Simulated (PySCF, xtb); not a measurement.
## C2H3InO: which of two structures lies lower

Structure a is a singlet given by its coordinates and structure b is `C=C[O][In]`, a singlet. Both are isolated molecules in the gas phase, relaxed with PBE0-D3(BJ)/def2-SVP; the shapes shown needn't be the lowest conformers.

a (Å):

```xyz
7

C    -0.7788   -0.1617   -0.6278
C     0.6015   -0.7104   -0.8213
In    2.5065   -1.8784   -0.2327
O     1.2141   -0.4881   -1.8700
H    -1.4711   -0.9937   -0.4206
H    -0.7877    0.4753    0.2716
H    -1.1198    0.4117   -1.5061
```

Close contacts (Å): C1–C2 1.50, C2–In3 2.31, C2–O4 1.23, In3–O4 2.51, C1–H5 1.10, C1–H6 1.10, C1–H7 1.10.

b (Å):

```xyz
7

C     0.4638   -0.9231   -0.7400
C     0.3134    0.1184   -1.5760
In   -2.0796   -0.8097    1.2495
O    -0.3367   -1.2901    0.2453
H     1.0556    0.3086   -2.3526
H    -0.5437    0.7960   -1.5054
H     1.3476   -1.5739   -0.8590
```

Task: Estimate E(b) − E(a) at the level CCSD(T)/def2-SVP + ΔMP2/def2-TZVPP.

Result: Calculated at CCSD(T)/def2-SVP + ΔMP2/def2-TZVPP: E(b) − E(a) = −0.718 eV, so structure b lies lower.

The same difference at several levels:

```tsv
level	geometry	E(b) − E(a) (eV)	departure from the last row (eV)	job, with rough time for the two
GFN2-xTB	GFN2-xTB	−1.336	−0.618	optimisation
HF/STO-3G	GFN2-xTB	−0.358	+0.361	single point, 1.8 s
r2SCAN-D4/def2-SVP	GFN2-xTB	−0.724	−0.006	single point, 19 s
PBE0-D3(BJ)/def2-SVP	PBE0-D3(BJ)/def2-SVP	−0.712	+0.006	optimisation, 2.2 min
HF/def2-SVP	PBE0-D3(BJ)/def2-SVP	−0.824	−0.106	part of the CCSD(T) run
MP2/def2-SVP	PBE0-D3(BJ)/def2-SVP	−0.700	+0.018	part of the CCSD(T) run
CCSD(T)/def2-SVP	PBE0-D3(BJ)/def2-SVP	−0.657	+0.062	single point
CCSD(T)/def2-SVP + ΔMP2/def2-TZVPP	PBE0-D3(BJ)/def2-SVP	−0.718		single point, 82 s
```

None of the levels shown reverses the order. The largest departure from CCSD(T)/def2-SVP + ΔMP2/def2-TZVPP is that of GFN2-xTB, 0.618 eV. The last row adds to CCSD(T) the change of the MP2 difference between the two basis sets, here −0.062 eV.

With thermal terms from frequencies at re-optimised GFN2-xTB minima (ideal gas, soft modes damped towards free rotors, one conformer each, 298.15 K, 1 atm): on the last row, ΔE + ΔZPE = −0.702, ΔH = −0.711, ΔG = −0.692 eV.

The correlated steps freeze 7 core orbitals; the filled d shell of In is correlated, in a basis made for valence electrons. Atoms past krypton carry core potentials in the def2 sets, other sets are all-electron and non-relativistic, and no spin–orbit term is included. Run with PySCF 2.14.0, xtb 6.7.1; the last row on 2 threads of Arm Neoverse V1 on a shared host.
